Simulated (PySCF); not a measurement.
Zn(F)(OH) (FHOZn), SMILES [F][Zn][OH]. Atoms are numbered in the order given.

```xyz
4

Zn     0.0034     0.0127     0.0000
F      0.0052     1.7570     0.0000
O     -0.1092    -1.7465     0.0000
H      0.7248    -2.2209     0.0000
```
Charge 0, spin multiplicity 1.

The structure is a stationary point at ωB97X-D3(BJ)/def2-TZVP. Other conformers were not sampled.

Calculation: PBE0/def2-TZVPD (PySCF).

Atomic charges (e):

```
atom  meta-Löwdin    IAO
----  -----------  -----
Zn1          1.43   1.50
F2          -0.76  -0.79
O3          -1.01  -1.07
H4           0.34   0.36
```
